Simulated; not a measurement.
**Energy profile**

The step: C₂H₈AlNO ([CH3][NH][Al]([CH3])[OH]) → CH₃AlO ([CH2][Al][OH]) + CH₅N ([CH3][NH2]) (still joined by a long Al–N bond); bonds formed: N2–H5; bonds broken: C4–H5; bonds weakened to dative contacts: Al1–N2 (atoms numbered as in the saddle structure below).

```csv
atom,x (Å),y (Å),z (Å)
Al1,-1.1093,0.6758,-0.0898
N2,0.5445,-0.1904,-0.6475
C3,0.9223,-1.4664,-0.0542
C4,-0.0654,1.9589,0.7445
H5,0.7767,0.7214,0.1485
O6,-2.5444,-0.2221,-0.1490
H7,0.9268,-0.0807,-1.5784
H8,0.3834,-2.3092,-0.4962
H9,1.9952,-1.6540,-0.1467
H10,0.6844,-1.4401,1.0142
H11,-0.3271,2.4843,1.6608
H12,0.4438,2.6429,0.0549
H13,-2.6310,-1.1202,-0.4613
```

Electronic energies by CCSD(T) at an estimated basis limit (MP2 extrapolated from triple and quadruple zeta, plus CCSD(T) − MP2 in triple zeta), on PBE0-D4/def2-TZVP structures; C2H8AlNO, singlet; no counterpoise correction. Computed with an electronic-structure code (basis: def2-TZVPP and def2-QZVPP); correlated methods freeze the cores. Extrapolation: Hartree–Fock as exp(−7.88 √X), correlation as X^−2.97.

(1) Give the profile in kcal/mol, counted from the start structure. (Judge from chemistry; the value comes from the calculation.)

T1 diagnostic: at most 0.016. The restricted Hartree–Fock reference is unstable towards an unrestricted one at one or more of these structures. The start structure is not quite a true minimum (one mode of 27i cm⁻¹).

## Answers

(1) By the calculation:
```tsv
point	kcal/mol
start structure	0.00
saddle	72.45
end structure	53.73
separated: CH3AlO (linked as [CH2][Al][OH]; Al1, C4, O6, H11, H12, H13; singlet) + CH5N (linked as [CH3][NH2]; N2, C3, H5, H7, H8, H9, H10; singlet)	91.17
```

For scale, one of the runs: CCSD(T)/def2-TZVPP, 278 basis functions, launched by `dft run in.yaml --threads 8 --pin off --events-out ev --progress --plain --max-ram 19148MiB`. The run took 66 s on 8 CPU threads of a Oxide Virtual Turin-like (shared host), with 7.9 GiB of host memory at its peak.
